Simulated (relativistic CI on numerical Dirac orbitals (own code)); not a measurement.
## Md³⁺: 4f photoemission

Computed with this model: Dirac-Coulomb-Breit CI, orbitals from a KLI potential per configuration, QED by a radiative potential, valence Slater integrals scaled by 0.8, multiplet model of photoemission in the sudden approximation; configurations [Rn] 5f12 → [Xe] 4f13 5d10 5f12 6s2 6p6; 300 K; Lorentzian 0.7 eV and Gaussian 0.6 eV FWHM. Energies are those of the free ion, without screening or charge transfer. The energies are binding energies and can lie tens of eV above those of solids. S is read from ⟨S²⟩ = S(S + 1).

Field parameters in Wybourne normalisation; cubic f-shell fields have B⁴₄ = √(5/14) B⁴₀ and B⁶₄ = −√(7/2) B⁶₀. The field is a parameter set, without covalency.

Computed curve for free ion, scaled to 100 at the maximum (points under 2 are left out and the grid is thinned):

(Energy (eV), Intensity): (632.1, 2.0), (632.6, 2.7), (633.1, 3.9), (633.6, 6.1), (634.1, 11.6), (634.6, 29.1), (635.1, 67.6), (635.6, 98.0), (636.1, 85.9), (636.6, 44.1), (637.1, 24.6), (637.6, 15.1), (638.1, 13.3), (638.6, 22.0), (639.1, 24.7), (639.6, 18.4), (640.1, 17.3), (640.6, 14.2), (641.1, 11.3), (641.6, 9.5), (642.1, 9.7), (642.6, 6.5), (643.1, 3.3), (643.6, 2.2), (653.2, 2.5), (653.7, 3.7), (654.2, 6.2), (654.7, 13.1), (655.2, 32.1), (655.7, 55.2), (656.2, 72.4), (656.7, 66.7), (657.2, 65.4), (657.7, 35.8), (658.2, 15.0), (658.7, 7.6), (659.2, 4.5), (659.7, 3.1), (660.2, 2.6), (660.7, 2.0)

The ground state has S = 0.98, and the centroid lies at 645.16 eV.
